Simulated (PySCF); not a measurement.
All values below come from B3LYP-D3(BJ)/def2-TZVP run with PySCF.

```python
import json, numpy as np
from pyscf import gto, dft
from fastk import lowrank_exchange
atoms = """
B      1.902686    -0.086724    -0.446961
B      0.345905    -0.011204    -0.221408
C     -1.030861    -0.010202     0.128037
O     -2.075731     0.455750    -0.602852
H      2.420831     0.326074    -1.439757
H      2.610753    -0.567806     0.386841
H     -1.272822    -0.436945     1.102953
H     -2.900764     0.331055    -0.122875
"""
def scf(charge, spin, dm0=None):
    mol = gto.M(atom=atoms, basis='def2-tzvp', ecp={}, charge=charge, spin=spin, verbose=4, max_memory=3780)
    mf = dft.KS(mol, xc='b3lyp').density_fit(auxbasis="def2-universal-jkfit")
    mf.disp = 'd3bj'
    mf.grids.level = 3
    mf.conv_tol = 1e-8
    mf.max_cycle = 60
    mf.kernel(dm0)
    if not mf.converged:
        mf = mf.newton().run(mf.mo_coeff, mf.mo_occ).undo_soscf()
    return mf
mf = scf(0, 0)
lowrank_exchange(mf)  # same exchange matrices as the stock routine, built faster for response steps
e, occ = np.ravel(mf.mo_energy), np.ravel(mf.mo_occ)
ev = 27.211386245988
occupied, empty = np.sort(e[occ > 0]) * ev, np.sort(e[occ == 0]) * ev
print("highest occupied levels (eV):", np.round(occupied[-6:], 3))
print("lowest empty levels (eV):", np.round(empty[:6], 3))
res = dict(converged=bool(mf.converged), energy=mf.e_tot, dispersion=float(mf.get_dispersion()) if mf.do_disp() else 0.0, nlc=bool(mf.do_nlc()), nao=mf.mol.nao, cycles=mf.cycles,
           occupied=occupied[-8:].tolist(), empty=empty[:8].tolist(), dipole=mf.dip_moment().tolist(), s2=float(mf.spin_square()[0]),
           mulliken=mf.mulliken_pop(verbose=3)[1].tolist(), meta_lowdin=mf.mulliken_meta(verbose=3)[1].tolist())
mf.grids = dft.gen_grid.Grids(mf.mol).set(level=1).build()  # coarser grid for the response steps
for singlet, n in ((True, 6), (False, 3)):
    td = mf.TDA(); td.singlet = singlet; td.nstates = n; td.conv_tol = 1e-4; td.kernel(); td.analyze(verbose=3)
    res["singlets" if singlet else "triplets"] = dict(e=(td.e * ev).tolist(), converged=np.ravel(td.converged).tolist(), f=td.oscillator_strength().tolist() if singlet else None)
dm = mf.make_rdm1()
res["vertical"] = []
for charge, spin in [(1, 1)]:
    ion = scf(charge, spin, np.array([dm / 2, dm / 2]) if dm.ndim == 2 else dm.sum(0))
    res["vertical"].append(dict(charge=charge, spin=spin, energy=ion.e_tot, converged=bool(ion.converged), s2=float(ion.spin_square()[0]), homo=float(np.ravel(ion.mo_energy)[np.ravel(ion.mo_occ) > 0].max() * ev)))
json.dump(res, open("result.json", "w"))
```

Output (fastk is a local helper that only speeds up exchange builds; the second block of atomic charges is the meta-Löwdin one):

```
nuclear repulsion = 82.7247675789622
number of shells = 60
number of NR pGTOs = 216
number of NR cGTOs = 148
basis = def2-tzvp
ecp = {}

******** <class 'pyscf.df.df_jk.DFRKS'> ********
method = DFRKS
initial guess = minao
damping factor = 0
level_shift factor = 0
DIIS = <class 'pyscf.scf.diis.CDIIS'>
diis_start_cycle = 1
diis_space = 8
diis_damp = 0
SCF conv_tol = 1e-08
SCF conv_tol_grad = None
SCF max_cycles = 60
direct_scf = False
XC library pyscf.dft.libxc version 7.1.2
    S. Lehtola, C. Steigemann, M. J. T. Oliveira, and M. A. L. Marques,  SoftwareX 7, 1–5 (2018)
XC functionals = b3lyp
    P. J. Stephens, F. J. Devlin, C. F. Chabalowski, and M. J. Frisch,  J. Phys. Chem. 98, 11623 (1994)
radial grids:
    Treutler-Ahlrichs [JCP 102, 346 (1995); DOI:10.1063/1.469408] (M4) radial grids

becke partition: Becke, JCP 88, 2547 (1988); DOI:10.1063/1.454033
grids dens level: 3
symmetrized grids: False
small_rho_cutoff = 0
Initial guess from minao.
tot grids = 95528
******** <class 'pyscf.df.df.DF'> ********
auxbasis = def2-universal-jkfit
Calc dispersion correction with DFTD3.
Parameters: xc=b3lyp, version=d3bj, atm=False
init E= -165.678245930837
  HOMO = -0.255828048085366  LUMO = -0.150556484179092  gap/eV = 2.86459
cycle= 1 E= -165.351303916525  delta_E= 0.327  |g|= 0.581  |ddm|= 2.31
  HOMO = -0.172215905713909  LUMO = -0.0390476116464834  gap/eV = 3.62369
cycle= 2 E= -165.276582572121  delta_E= 0.0747  |g|= 0.888  |ddm|= 1.85
  HOMO = -0.214958408970421  LUMO = -0.0652840529389084  gap/eV = 4.07285
cycle= 3 E= -165.415591136632  delta_E= -0.139  |g|= 0.126  |ddm|= 1.36
  HOMO = -0.224960639458942  LUMO = -0.0807882012617808  gap/eV = 3.92313
cycle= 4 E= -165.418620709145  delta_E= -0.00303  |g|= 0.0584  |ddm|= 0.153
  HOMO = -0.225810520877623  LUMO = -0.0787326309004255  gap/eV = 4.00219
cycle= 5 E= -165.41958517809  delta_E= -0.000964  |g|= 0.0293  |ddm|= 0.0647
  HOMO = -0.223175761630785  LUMO = -0.0770518474057524  gap/eV = 3.97623
cycle= 6 E= -165.41983574668  delta_E= -0.000251  |g|= 0.00302  |ddm|= 0.0231
  HOMO = -0.223632744752347  LUMO = -0.0772120271594397  gap/eV = 3.98431
cycle= 7 E= -165.41983822473  delta_E= -2.48e-06  |g|= 0.000605  |ddm|= 0.00336
  HOMO = -0.223574501496007  LUMO = -0.0772230881802976  gap/eV = 3.98242
cycle= 8 E= -165.419838339281  delta_E= -1.15e-07  |g|= 0.000225  |ddm|= 0.000723
  HOMO = -0.223593016234204  LUMO = -0.0772108599238766  gap/eV = 3.98326
cycle= 9 E= -165.419838355765  delta_E= -1.65e-08  |g|= 5.1e-05  |ddm|= 0.000266
  HOMO = -0.223590640456056  LUMO = -0.0772129006351049  gap/eV = 3.98314
cycle= 10 E= -165.419838356667  delta_E= -9.02e-10  |g|= 8.9e-06  |ddm|= 5.35e-05
  HOMO = -0.223591226972083  LUMO = -0.0772134267929138  gap/eV = 3.98314
Extra cycle  E= -165.419838356657  delta_E= 1.01e-11  |g|= 1.19e-05  |ddm|= 2.33e-05
converged SCF energy = -165.419838356657
highest occupied levels (eV): [-12.991 -11.199 -10.417  -9.413  -9.135  -6.084]
lowest empty levels (eV): [-2.101 -1.757  0.352  1.286  2.147  2.313]
Calc dispersion correction with DFTD3.
Parameters: xc=b3lyp, version=d3bj, atm=False
Dipole moment(X, Y, Z, Debye): -2.74988, -0.37056,  1.49713
 ** Mulliken atomic charges  **
charge of    0B =     -0.18934
charge of    1B =      0.01706
charge of    2C =      0.08164
charge of    3O =     -0.36445
charge of    4H =      0.00985
charge of    5H =      0.00578
charge of    6H =      0.11639
charge of    7H =      0.32309
 ** Mulliken atomic charges  **
charge of    0B =     -0.20053
charge of    1B =      0.05694
charge of    2C =     -0.00293
charge of    3O =     -0.43159
charge of    4H =      0.04185
charge of    5H =      0.04194
charge of    6H =      0.13560
charge of    7H =      0.35871
tot grids = 30608

******** <class 'pyscf.tdscf.rks.TDA'> for <class 'pyscf.df.df_jk.DFRKS'> ********
nstates = 6 singlet
deg_eia_thresh = 1.000e-03
wfnsym = None
conv_tol = 0.0001
eigh lindep = 1e-12
eigh level_shift = 0
eigh max_cycle = 100

Excitation energies (eV)
[2.85014995 4.78878313 5.3624643  5.65458164 5.95709447 6.25784473]

** Singlet excitation energies and oscillator strengths **
Excited State   1:      2.85015 eV    435.01 nm  f=0.0005
Excited State   2:      4.78878 eV    258.91 nm  f=0.5733
Excited State   3:      5.36246 eV    231.21 nm  f=0.0126
Excited State   4:      5.65458 eV    219.26 nm  f=0.0010
Excited State   5:      5.95709 eV    208.13 nm  f=0.0001
Excited State   6:      6.25784 eV    198.13 nm  f=0.0316

******** <class 'pyscf.tdscf.rks.TDA'> for <class 'pyscf.df.df_jk.DFRKS'> ********
nstates = 3 triplet
deg_eia_thresh = 1.000e-03
wfnsym = None
conv_tol = 0.0001
eigh lindep = 1e-12
eigh level_shift = 0
eigh max_cycle = 100

Excitation energies (eV)
[2.03115446 2.39469827 5.03865035]

** Triplet excitation energies and oscillator strengths **
Excited State   1:      2.03115 eV    610.41 nm  f=0.0000
Excited State   2:      2.39470 eV    517.74 nm  f=0.0000
Excited State   3:      5.03865 eV    246.07 nm  f=0.0000

nuclear repulsion = 82.7247675789622
number of shells = 60
number of NR pGTOs = 216
number of NR cGTOs = 148
basis = def2-tzvp
ecp = {}

******** <class 'pyscf.df.df_jk.DFUKS'> ********
method = DFUKS
initial guess = minao
damping factor = 0
level_shift factor = 0
DIIS = <class 'pyscf.scf.diis.CDIIS'>
diis_start_cycle = 1
diis_space = 8
diis_damp = 0
SCF conv_tol = 1e-08
SCF conv_tol_grad = None
SCF max_cycles = 60
direct_scf = False
number electrons alpha = 14  beta = 13
XC library pyscf.dft.libxc version 7.1.2
    S. Lehtola, C. Steigemann, M. J. T. Oliveira, and M. A. L. Marques,  SoftwareX 7, 1–5 (2018)
XC functionals = b3lyp
    P. J. Stephens, F. J. Devlin, C. F. Chabalowski, and M. J. Frisch,  J. Phys. Chem. 98, 11623 (1994)
radial grids:
    Treutler-Ahlrichs [JCP 102, 346 (1995); DOI:10.1063/1.469408] (M4) radial grids

becke partition: Becke, JCP 88, 2547 (1988); DOI:10.1063/1.454033
grids dens level: 3
symmetrized grids: False
small_rho_cutoff = 0
tot grids = 95528
******** <class 'pyscf.df.df.DF'> ********
auxbasis = def2-universal-jkfit
Calc dispersion correction with DFTD3.
Parameters: xc=b3lyp, version=d3bj, atm=False
init E= -165.419838356657
  alpha nocc = 14  HOMO = -0.223591204294003  LUMO = -0.0772127672112328
  beta  nocc = 13  HOMO = -0.335688881295983  LUMO = -0.223591204293999

WARN: HOMO -0.223591204294003 >= LUMO -0.223591204293999

cycle= 1 E= -165.072211342044  delta_E= 0.348  |g|= 0.215  |ddm|= 0.42
  alpha nocc = 14  HOMO = -0.563402877262214  LUMO = -0.366168107399773
  beta  nocc = 13  HOMO = -0.561532540933193  LUMO = -0.477663170202476
  HOMO = -0.561532540933  LUMO = -0.477663170202  gap/eV = 2.28220
cycle= 2 E= -165.077329121424  delta_E= -0.00512  |g|= 0.235  |ddm|= 0.535
  alpha nocc = 14  HOMO = -0.507242606853911  LUMO = -0.313324158966609
  beta  nocc = 13  HOMO = -0.566376511959285  LUMO = -0.408394712738712
  HOMO = -0.507242606854  LUMO = -0.408394712739  gap/eV = 2.68979
cycle= 3 E= -165.109206373895  delta_E= -0.0319  |g|= 0.0284  |ddm|=  0.2
  alpha nocc = 14  HOMO = -0.502622773640205  LUMO = -0.304401228064548
  beta  nocc = 13  HOMO = -0.554317738631512  LUMO = -0.400142031253004
  HOMO = -0.50262277364  LUMO = -0.400142031253  gap/eV = 2.78864
cycle= 4 E= -165.109506478814  delta_E= -0.0003  |g|= 0.0212  |ddm|= 0.0383
  alpha nocc = 14  HOMO = -0.501728067583723  LUMO = -0.303447974940925
  beta  nocc = 13  HOMO = -0.555241866236085  LUMO = -0.397945004430305
  HOMO = -0.501728067584  LUMO = -0.39794500443  gap/eV = 2.82408
cycle= 5 E= -165.109697121293  delta_E= -0.000191  |g|= 0.00788  |ddm|= 0.0154
  alpha nocc = 14  HOMO = -0.501914234348316  LUMO = -0.303861135859145
  beta  nocc = 13  HOMO = -0.556596753045567  LUMO = -0.397761080761779
  HOMO = -0.501914234348  LUMO = -0.397761080762  gap/eV = 2.83415
cycle= 6 E= -165.109720189996  delta_E= -2.31e-05  |g|= 0.00323  |ddm|= 0.00798
  alpha nocc = 14  HOMO = -0.50200713888978  LUMO = -0.303542194655004
  beta  nocc = 13  HOMO = -0.556645008272222  LUMO = -0.397615824031192
  HOMO = -0.50200713889  LUMO = -0.397615824031  gap/eV = 2.84063
cycle= 7 E= -165.109724762781  delta_E= -4.57e-06  |g|= 0.000963  |ddm|= 0.00273
  alpha nocc = 14  HOMO = -0.502132998256013  LUMO = -0.303684260264816
  beta  nocc = 13  HOMO = -0.556560038797562  LUMO = -0.397658507706804
  HOMO = -0.502132998256  LUMO = -0.397658507707  gap/eV = 2.84290
cycle= 8 E= -165.10972538442  delta_E= -6.22e-07  |g|= 0.000205  |ddm|= 0.00091
  alpha nocc = 14  HOMO = -0.502142859966927  LUMO = -0.303675049509536
  beta  nocc = 13  HOMO = -0.556588856197999  LUMO = -0.397659279808408
  HOMO = -0.502142859967  LUMO = -0.397659279808  gap/eV = 2.84314
cycle= 9 E= -165.109725424651  delta_E= -4.02e-08  |g|= 6.59e-05  |ddm|= 0.000282
  alpha nocc = 14  HOMO = -0.502136198243672  LUMO = -0.303668365972234
  beta  nocc = 13  HOMO = -0.55658423987758  LUMO = -0.397653381743805
  HOMO = -0.502136198244  LUMO = -0.397653381744  gap/eV = 2.84312
cycle= 10 E= -165.109725429926  delta_E= -5.28e-09  |g|= 2.99e-05  |ddm|= 0.000103
  alpha nocc = 14  HOMO = -0.502138295335769  LUMO = -0.303667972935177
  beta  nocc = 13  HOMO = -0.556585553080535  LUMO = -0.397656553076658
  HOMO = -0.502138295336  LUMO = -0.397656553077  gap/eV = 2.84309
Extra cycle  E= -165.109725429801  delta_E= 1.26e-10  |g|= 4.55e-05  |ddm|= 6.62e-05
converged SCF energy = -165.109725429801  <S^2> = 0.75261068  2S+1 = 2.002609
```

Cost: around 100 core-seconds (rough).
